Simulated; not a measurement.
Cost and result for the atomization energy of C₄H₅Ga, SMILES `C=CC#[C][GaH2]` (10 atoms, 9 bonds).

Cartesian coordinates in Å:
```
C 1.130 2.168 0.262
C 1.005 1.126 -0.561
C 0.180 0.008 -0.295
C -0.521 -0.966 -0.093
Ga -1.620 -2.490 0.238
H 1.775 3.001 0.010
H 0.591 2.211 1.201
H 1.557 1.109 -1.497
H -2.439 -2.541 1.567
H -1.657 -3.626 -0.833
```

Total charge 0; spin multiplicity 1. Correlated methods include outer-core shells of Ga, which these sets cover unevenly. Scalar relativity is left out up to krypton. The structure was optimised at the PBE0-D4/def2-TZVP level. Program: an electronic-structure code. All runs use 4 threads of an INTEL XEON PLATINUM 8581C on a shared host. Times are those of one run each, without the atoms' runs, and a repeat can differ threefold. Electronic energies, without spin–orbit coupling; frozen cores. CCSD(T)/CBS adds CCSD(T) − MP2 in def2-TZVPP to the MP2 limit, and its time is that of the two runs behind it. T1 = 0.013; the RHF reference is unstable towards UHF. With those shells the extrapolation isn't a true limit. B3LYP takes the VWN-RPA correlation (the form of Gaussian; ORCA's B3LYP/G). HSE06 is the plane-wave form, built on full-range PBE exchange.

CCSD(T)/CBS is a level of theory with its own doubt, some kJ/mol a heavy atom from the limit and from the frozen cores, so smaller differences don't rank the functionals.

```csv
level,functions,atomization (kJ/mol),difference from CCSD(T)/CBS,per bond
r2SCAN-D4/def2-TZVPP (with forces),242,3994.2,26.0,2.9
MP2/def2-QZVPP,467,4024.8,56.6,6.3
CCSD(T)/CBS(def2),–,3968.2,0.0,0.0
B3LYP-D4/def2-TZVPP (with forces),242,3966.8,-1.4,-0.1
B97M-V/def2-TZVPP,242,3997.3,29.1,3.2
CCSD(T)/def2-TZVPP,242,3886.4,-81.8,-9.1
HSE06-D4/def2-TZVPP,242,4006.0,37.8,4.2
revPBE-D4/def2-TZVPP,242,3977.8,9.6,1.1
PBE0-D4/def2-TZVPP,242,4002.5,34.3,3.8
LDA (SPW92)/def2-TZVPP,242,4553.4,585.2,65.0
CAM-B3LYP-D4/def2-TZVPP,242,3977.1,8.9,1.0
CCSD(T)/def2-SVP,113,3816.7,-151.5,-16.8
ωB97X-V/def2-TZVPP,242,3963.9,-4.3,-0.5
```

(1) Order the runs by time, with rough figures. (Estimate.)

## Answers

(1) The calculation gave: LDA (SPW92)/def2-TZVPP 0.85 s; revPBE-D4/def2-TZVPP 1.2 s; PBE0-D4/def2-TZVPP 1.9 s; HSE06-D4/def2-TZVPP 2.3 s; CAM-B3LYP-D4/def2-TZVPP 2.5 s; r2SCAN-D4/def2-TZVPP (with forces) 2.7 s; B3LYP-D4/def2-TZVPP (with forces) 3 s; ωB97X-V/def2-TZVPP 4.3 s; CCSD(T)/def2-SVP 4.4 s; B97M-V/def2-TZVPP 4.4 s; MP2/def2-QZVPP 17 s; CCSD(T)/def2-TZVPP 74 s; CCSD(T)/CBS(def2) 90 s.

In def2-TZVPP, CCSD(T) changes the Hartree–Fock value by +966.7 kJ/mol (the triples alone add +73.2 kJ/mol) and MP2 changes it by +1056.9 kJ/mol; breaking electron pairs costs correlation energy, which Hartree–Fock lacks. The D4 term adds +30.9 kJ/mol with B3LYP and +16.3 kJ/mol with PBE0; it sums over pairs of atoms, weighted by their polarisabilities, and B3LYP, whose exchange is more repulsive, gets the larger term. From BLYP to BHLYP (50 % exact exchange), in def2-TZVPP and without D4, the atomization energy moves by −104.0 kJ/mol: exact exchange takes away binding that semilocal exchange gives to molecules.

Wall times of runs on species here (10 atoms): PBE0-D4/def2-SVP single point, 0.85 s; PBE0-D4/def2-TZVPP single point, 1.9 s; B3LYP-D4/def2-TZVPP single point, 3 s; CCSD(T)/def2-SVP single point, 4.4 s; MP2/def2-QZVPP single point, 17 s; PBE0-D4/def2-TZVP vibrational analysis, 1.7 min. They ran on 4 threads of Intel Xeon Platinum 8581C. The machines were shared, so the times are rough. The program was a development build.
